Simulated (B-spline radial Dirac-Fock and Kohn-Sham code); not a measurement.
**Magnetic form factor of the 6d shell of Bh⁵⁺**

System: the Bh⁵⁺ ion, [Rn] 5f14 6d2 (predicted ground configuration).

Calculated with a radial atomic solver, using configuration-average Dirac-Fock orbitals. ⟨j_K⟩ is the integral of the 6d radial density with the spherical Bessel function j_K(4πsr), s = sin θ/λ.

| s (Å⁻¹) | ⟨j0⟩ | ⟨j2⟩ | ⟨j4⟩ |
| --- | --- | --- | --- |
| 0 | 1.0000 | 0.0000 | 0.0000 |
| 0.05 | 0.9378 | 0.0246 | 0.0002 |
| 0.1 | 0.7712 | 0.0870 | 0.0032 |
| 0.15 | 0.5500 | 0.1604 | 0.0137 |
| 0.2 | 0.3301 | 0.2167 | 0.0340 |
| 0.25 | 0.1525 | 0.2398 | 0.0616 |
| 0.3 | 0.0342 | 0.2285 | 0.0903 |
| 0.35 | -0.0278 | 0.1923 | 0.1132 |
| 0.4 | -0.0479 | 0.1445 | 0.1259 |
| 0.45 | -0.0425 | 0.0965 | 0.1273 |
| 0.5 | -0.0254 | 0.0556 | 0.1189 |
| 0.6 | 0.0102 | 0.0049 | 0.0851 |
| 0.7 | 0.0276 | -0.0103 | 0.0476 |
| 0.8 | 0.0277 | -0.0066 | 0.0195 |
| 0.9 | 0.0193 | 0.0025 | 0.0035 |
| 1 | 0.0096 | 0.0102 | -0.0027 |
| 1.1 | 0.0021 | 0.0141 | -0.0027 |
| 1.2 | -0.0021 | 0.0145 | 0.0000 |
| 1.4 | -0.0027 | 0.0094 | 0.0064 |
| 1.6 | 0.0010 | 0.0032 | 0.0089 |

Radial moments of the shell: ⟨r²⟩ = 3.473, ⟨r⁴⟩ = 18.01, ⟨r⁶⟩ = 131.6 in powers of bohr.
